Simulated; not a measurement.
La, configuration [Xe] 5d1 6s2.

Calculated with a radial shooting solver on a logarithmic mesh with Libxc functionals: scalar-relativistic Kohn-Sham, exchange-only PBE, spin-unpolarised, spherical densities, finite nucleus; Fermi nuclear charge, rms radius 4.855 fm.

Energy parts (eV):
part                  energy
total             -231020.62
kinetic            244424.98
electron-nucleus  -559204.87
Hartree             89200.84
exchange            -5441.58

Orbitals (lengths in bohr, moments of r in powers of bohr; r(max) is where P^2 peaks):
orbital  occ.  eigenvalue (eV)   r(max)      <r^4>   <1/r>
1s          2        -38748.68  0.01608  1.918e-06   62.01
2s          2        -6167.626  0.09094  0.0003186   14.28
2p          6        -5528.101  0.07312  0.0002325   13.55
3s          2        -1318.073   0.2604    0.01308   5.170
3p          6        -1113.846   0.2548    0.01368   4.900
3d         10        -820.3214   0.2101    0.01146   4.647
4s          2        -265.1915   0.6083     0.3392   2.150
4p          6        -198.7846   0.6353     0.4464   1.984
4d         10        -102.7002   0.6717     0.7623   1.724
5s          2         -37.9559    1.409      10.95  0.8494
5p          6         -21.4573    1.587      21.25  0.7234
5d          1          -2.3354    2.243      291.5  0.4315
6s          2          -3.0758    3.823      905.3  0.2780
6p          0          -0.9477    5.281       4698  0.1877

The highest occupied level is 5d at -2.335 eV. For comparison, the ionisation energy in NIST's Atomic Spectra Database is 5.577 eV (measured). In exact Kohn-Sham theory the highest level is minus the ionisation energy, but local and semilocal functionals leave it too shallow, through self-interaction and a potential that decays too fast; potentials with the right tail come closer. Summed over all electrons, <r^2> = 99.40 bohr^2, which gives a Langevin (diamagnetic) susceptibility term of -78.7 x 10^-6 cm^3/mol. The density falls to 0.001 e/bohr^3 at r = 5.50 bohr.

Beside tabulated values, note that spin-unpolarised runs miss the spin-polarisation part of the exchange energy of open shells.

Run time: the run behind this needed 0.17 s (wall time) on one thread (processor not recorded).
